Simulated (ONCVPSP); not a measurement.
**cerium: ONCV pseudisation with LDA (Perdew-Wang 92), scalar-relativistic reference atom.**

ONCVPSP 4.0.1 was run on this input:

```
# ATOM AND REFERENCE CONFIGURATION
# atsym  z   nc   nv     iexc    psfile
  Ce 58.00   12    2  -001012      upf
#
#   n    l    f
    1    0    2.00
    2    0    2.00
    2    1    6.00
    3    0    2.00
    3    1    6.00
    3    2   10.00
    4    0    2.00
    4    1    6.00
    4    2   10.00
    4    3    1.00
    5    0    2.00
    5    1    6.00
    5    2    1.00
    6    0    1.00
#
# PSEUDOPOTENTIAL AND OPTIMIZATION
# lmax
    2
#
#   l,   rc,      ep,       ncon, nbas, qcut
    0    3.25    0.00    4    8    2.50
    1    2.65    0.15    3    6    2.80
    2    3.30    0.00    5   10    4.40
#
# LOCAL POTENTIAL
# lloc, lpopt,  rc(5),   dvloc0
    4    5    1.75   -1.00
#
# VANDERBILT-KLEINMAN-BYLANDER PROJECTORs
# l, nproj, debl
    0    2    0.90
    1    1    3.50
    2    2    1.20
#
# MODEL CORE CHARGE
# icmod, fcfact, rcfact
    2    0.60    0.75
#
# LOG DERIVATIVE ANALYSIS
# epsh1, epsh2, depsh
   -2.00    5.00    0.02
#
# OUTPUT GRID
# rlmax, drl
    6.00    0.01
#
# TEST CONFIGURATIONS
# ncnf
    4
# nvcnf
#   n    l    f
    2
    5    2    1.00
    6    0    2.00
#
    2
    5    2    1.00
    6    0    0.00
#
    2
    5    2    1.00
    6    0    1.50
#
    2
    5    2    2.00
    6    0    0.00
#
```

Command:

```bash
oncvpsp.x < Ce.dat > Ce.out
```

Resulting log (shortened: citation, most of the input echo, consistency checks and plot data are left out):

```
ONCVPSP  (Optimized Norm-Conservinng Vanderbilt PSeudopotential)
scalar-relativistic version 4.0.1

#   n    l    f        energy (Ha)
    1    0    2.00    -1.4786428E+03
    2    0    2.00    -2.3697753E+02
    2    1    6.00    -2.1236541E+02
    3    0    2.00    -5.1185220E+01
    3    1    6.00    -4.3357061E+01
    3    2   10.00    -3.2207868E+01
    4    0    2.00    -1.0518672E+01
    4    1    6.00    -7.9610706E+00
    4    2   10.00    -4.2791266E+00
    4    3    1.00    -4.2611585E-01
    5    0    2.00    -1.7164562E+00
    5    1    6.00    -1.0751048E+00
    5    2    1.00    -3.2152603E-01
    6    0    1.00    -3.2146457E-01

Reference configufation results
  iterations    23
  all-electron total energy (Ha)   -8.85365647D+03

Begin loop to  construct optimized pseudo wave functions
and semi-local pseudopoentials for all angular momenta

   Wellstate for l =  0  n =  8
     eigenvalue =   0.5785
     asymptotic potential =   1.0785
     half-point radius =  7.6122

Calculating optimized projector #   1

 for l=   0

    Fraction of norm inside rc  0.303935
    Optimizing pswf for qcut=   2.50 a_B^-1,  ecut=   3.14 Ha
    Residual kinetic energy error=  9.84D-05 Ha
 ERROR pspot:  first pseudo wave function has node,          program will stop
 ERROR pspot: try changing psp parameters for this l
```

The run stopped because the optimised pseudo-wave of the first projector has a node, so the radial equation cannot be inverted for a potential.

The run took about 0.34 s on one core of a shared server CPU.
